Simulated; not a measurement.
Reactions of `COCSC`.

Computed with an electronic-structure code on PBE0-D4/def2-TZVP structures; ΔE is electronic, products minus reactants. CCSD(T)/CBS is the MP2 limit (def2-TZVPP, def2-QZVPP) plus CCSD(T) − MP2 in def2-TZVPP, frozen cores. This one scheme is used for every species. Functionals use def2-TZVPP. def2 core potentials past Kr. For Sb, Sn outer-core shells are correlated without core-valence functions, which leaves a few kJ/mol of doubt a bond. Each species was taken in one conformer, which may not be the lowest.

| reaction | HF/CBS(def2) (kJ/mol) | ωB97X-V (kJ/mol) | r2SCAN-D4 (kJ/mol) | MP2/CBS(def2) (kJ/mol) | CCSD(T)/CBS(def2) (kJ/mol) |
| --- | --- | --- | --- | --- | --- |
| `COCSC` + `[CH3][Al]([F])[SH]` → `C[S][Al]([CH3])[F]` + `CSCO` | -10 | -15 | -17 | -24 | -19 |
| `COCSC` + `OC1=C(F)C1` → `COC1=C(F)C1` + `COCS` | 30 | 39 | 41 | 49 | 43 |
| `COCSC` + `[OH][SnH2][F]` → `C[O][SnH2][F]` + `COCS` | 44 | 54 | 57 | 65 | 58 |
| `COCSC` + H₂O → `CSCO` + CH₃OH | 6 | 14 | 16 | 22 | 19 |
| `COCSC` + `[NH2][SbH2]` → `[CH3][SbH][NH2]` + `CSCO` | -57 | -60 | -64 | -81 | -73 |
| `COCSC` + `CF` → `COCCF` + CH₃SH | -15 | -5 | 0 | 4 | -2 |
| `COCSC` + H–F → `CSCF` + CH₃OH | 1 | 15 | 16 | 31 | 24 |
| `COCSC` + `BN` → `BNCOC` + CH₃SH | 4 | 18 | 23 | 25 | 20 |

Largest T1 diagnostic: 0.014, for `[OH][SnH2][F]`.

Wall times of runs on species here (2 to 13 atoms): PBE0-D4/def2-TZVPP single point (20 runs), 0.15 to 3.5 s each; PBE0-D4/def2-TZVP vibrational analysis (17 runs), 0.8 s to 3.2 min each. They ran on 2 to 4 threads of various AMD EPYC, Arm Neoverse and Intel Xeon processors (where recorded). Some hosts were shared with other jobs. The program was a development build.
